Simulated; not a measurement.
Values are calculated unless marked as measured or tabulated.
All-electron atom: the platinum ion Pt+ in [Xe] 4f14 5d8.75 6s0.25 (fractional occupations, a model configuration). Level of theory: scalar-relativistic Kohn-Sham, XLYP, spin-unpolarised, spherical densities, finite nucleus; Fermi nuclear charge, rms radius 5.427 fm (a radial shooting solver on a logarithmic mesh with Libxc functionals).

Local quantities along the radius. ELF = 1/(1 + alpha^2) is the electron localisation function; alpha = (tau - tau_W)/tau_unif compares the Pauli kinetic energy density with that of the uniform gas; s = |grad rho|/(2 (3 pi^2)^(1/3) rho^(4/3)) is the reduced gradient. tau is taken from the large components.

r (bohr)    ELF    alpha       s
0.001376  0.999  0.02504  0.7720
0.00185   0.999  0.02826  0.6907
0.002507  0.999  0.03360  0.6351
0.003398  0.998  0.04258  0.6042
0.004605  0.997  0.05854  0.5961
0.006241  0.992  0.08922  0.6107
0.008391  0.977   0.1519  0.6465
0.01137   0.917   0.3015  0.6991
0.01541   0.698   0.6576  0.7296
0.02089   0.390    1.250  0.6283
0.02831   0.363    1.326  0.3806
0.03806   0.600   0.8163  0.2806
0.05158   0.742   0.5892  0.3690
0.06991   0.577   0.8571  0.4793
0.09474   0.346    1.373  0.3412
0.1284    0.587   0.8382  0.2165
0.1726    0.705   0.6463  0.3937
0.234     0.335    1.408  0.4722
0.3171    0.466    1.070  0.1545
0.4297    0.717   0.6287  0.3260
0.5824    0.493    1.014  0.5666
0.7893    0.341    1.389  0.4682
1.061     0.615   0.7919  0.4507
1.438     0.573   0.8627  0.6719
1.949     0.341    1.389  0.9608
2.642     0.162    2.277   1.471
3.58      0.049    4.422   2.716
4.814     0.007    12.00   6.209
6.524     0.000    59.52   20.48

On this mesh the ELF has minima near r = 0.024, 0.095, 0.27, 0.79 bohr, which separate the shells, and maxima near 0.052 (0.74), 0.17 (0.71), 0.43 (0.72), 1.2 (0.64).

Timing: the calculation behind this took 0.18 s on one thread (processor not recorded).
